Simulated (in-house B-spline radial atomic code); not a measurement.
Ionisation energies along the 55-electron series, configuration 1s2 2s2 2p6 3s2 3p6 3d10 4s2 4p6 4d10 4f5/2(6) 4f7/2(3), as differences of self-consistent energies. Dirac energy differences include first-order Breit, QED and recoil terms. NIST's values go from ground level to ground level; the uncertainty of those that are theory runs from under 0.1 % in few-electron ions to several per cent in heavy many-electron ones. Computed with a B-spline radial code for spherical atoms: Dirac-Hartree-Fock, jj configuration that fills j = l - 1/2 first, finite nuclei.

For ions that NIST doesn't list, the configuration is carried over from the isoelectronic series.

A number in brackets counts the electrons of a j subshell.

```
  ion          configuration after  ionisation energy (eV)  IE/(q+1)² (eV)  -ε less Coulomb ΔSCF (eV)  Breit and QED recoil part (eV)
Db50+  [Kr] 4d10 4f5/2(6) 4f7/2(2)                  2766.6          1.0637                     3.3836                        -0.36653
Sg51+  [Kr] 4d10 4f5/2(6) 4f7/2(2)                  2866.9          1.0603                     3.3849                        -0.41103
Bh52+  [Kr] 4d10 4f5/2(6) 4f7/2(2)                  2968.9          1.0569                     3.3859                        -0.45767
Hs53+  [Kr] 4d10 4f5/2(6) 4f7/2(2)                  3072.6          1.0537                     3.3868                        -0.50647
Mt54+  [Kr] 4d10 4f5/2(6) 4f7/2(2)                  3177.9          1.0505                     3.3874                        -0.55754
Ds55+  [Kr] 4d10 4f5/2(6) 4f7/2(2)                  3284.9          1.0475                     3.3877                        -0.61089
Rg56+  [Kr] 4d10 4f5/2(6) 4f7/2(2)                  3393.6          1.0445                     3.3879                        -0.66659
Cn57+  [Kr] 4d10 4f5/2(6) 4f7/2(2)                  3503.9          1.0416                     3.3878                        -0.72479
Fl59+  [Kr] 4d10 4f5/2(6) 4f7/2(2)                  3729.6           1.036                     3.3871                        -0.84893
Mc60+  [Kr] 4d10 4f5/2(6) 4f7/2(2)                  3844.9          1.0333                     3.3864                        -0.91503
Lv61+  [Kr] 4d10 4f5/2(6) 4f7/2(2)                  3961.9          1.0307                     3.3855                        -0.98399
Ts62+  [Kr] 4d10 4f5/2(6) 4f7/2(2)                  4080.6          1.0281                     3.3843                         -1.0559
Og63+  [Kr] 4d10 4f5/2(6) 4f7/2(2)                  4200.9          1.0256                      3.383                         -1.1308
```

Run times: 26 timed runs behind this took 0.48 to 1.1 s of wall time each (median 0.74 s), on one thread (processor not recorded).
